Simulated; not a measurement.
All-electron atom: Pa3+ in [Rn] 5f2.

Method: Dirac Kohn-Sham, LDA (Slater exchange, VWN5 correlation), spin-unpolarised, spherical densities, point nucleus; open shells fill j = l - 1/2 first; computed with a radial shooting solver on a logarithmic mesh with Libxc functionals.

Energy parts (eV):
| part | energy |
|---|---|
| total | -742515.16 |
| kinetic | 905597.41 |
| electron-nucleus | -1911428.13 |
| Hartree | 275687.71 |
| exchange-correlation | -12372.15 |

Orbitals (lengths in bohr, moments of r in powers of bohr; r(90%) holds 90 % of the orbital's charge):
| orbital | occ. | eigenvalue (eV) | r(90%) | <r^2> | <1/r> |
|---|---|---|---|---|---|
| 1s1/2 | 2 | -112732.4 | 0.0257 | 0.0002698 | 120.6 |
| 2s1/2 | 2 | -20984.98 | 0.0909 | 0.003984 | 30.39 |
| 2p1/2 | 2 | -20229.58 | 0.0788 | 0.002752 | 30.28 |
| 2p3/2 | 4 | -16605.73 | 0.0922 | 0.003919 | 22.50 |
| 3s1/2 | 2 | -5292.400 | 0.221 | 0.02578 | 11.06 |
| 3p1/2 | 2 | -4949.359 | 0.213 | 0.02319 | 10.96 |
| 3p3/2 | 4 | -4116.940 | 0.238 | 0.02934 | 8.898 |
| 3d3/2 | 4 | -3571.299 | 0.213 | 0.02204 | 8.804 |
| 3d5/2 | 6 | -3401.399 | 0.220 | 0.02368 | 8.385 |
| 4s1/2 | 2 | -1353.640 | 0.467 | 0.1200 | 4.738 |
| 4p1/2 | 2 | -1199.839 | 0.471 | 0.1199 | 4.625 |
| 4p3/2 | 4 | -983.7937 | 0.521 | 0.1479 | 3.913 |
| 4d3/2 | 4 | -738.1008 | 0.531 | 0.1478 | 3.734 |
| 4d5/2 | 6 | -698.2637 | 0.546 | 0.1568 | 3.586 |
| 4f5/2 | 6 | -375.3288 | 0.559 | 0.1519 | 3.315 |
| 4f7/2 | 8 | -365.0584 | 0.567 | 0.1564 | 3.260 |
| 5s1/2 | 2 | -315.4473 | 0.964 | 0.5206 | 2.095 |
| 5p1/2 | 2 | -256.2445 | 1.01 | 0.5682 | 1.982 |
| 5p3/2 | 4 | -205.6446 | 1.13 | 0.7028 | 1.718 |
| 5d3/2 | 4 | -119.2340 | 1.30 | 0.9039 | 1.492 |
| 5d5/2 | 6 | -111.7921 | 1.34 | 0.9631 | 1.437 |
| 6s1/2 | 2 | -67.7934 | 2.13 | 2.524 | 0.8842 |
| 6p1/2 | 2 | -50.7031 | 2.40 | 3.141 | 0.7851 |
| 6p3/2 | 4 | -42.1780 | 2.70 | 3.989 | 0.6822 |
| 5f5/2 | 2 | -24.6441 | 2.37 | 2.645 | 0.8976 |
| 5f7/2 | 0 | -23.8918 | 2.43 | 2.775 | 0.8762 |

The highest occupied level is 5f5/2 at -24.644 eV. Summed over all electrons, <r^2> = 52.20 bohr^2, which gives a Langevin (diamagnetic) susceptibility term of -41.3 x 10^-6 cm^3/mol. For comparison, the ionisation energy in NIST's Atomic Spectra Database is 30.9 eV (semi-empirical). In exact Kohn-Sham theory the highest level is minus the ionisation energy, but local and semilocal functionals leave it too shallow, through self-interaction and a potential that decays too fast; potentials with the right tail come closer.

Beside tabulated values, note that spin-unpolarised runs miss the spin-polarisation part of the exchange energy of open shells.

Run time: the run behind this took 0.28 s of wall time on one thread (processor not recorded).
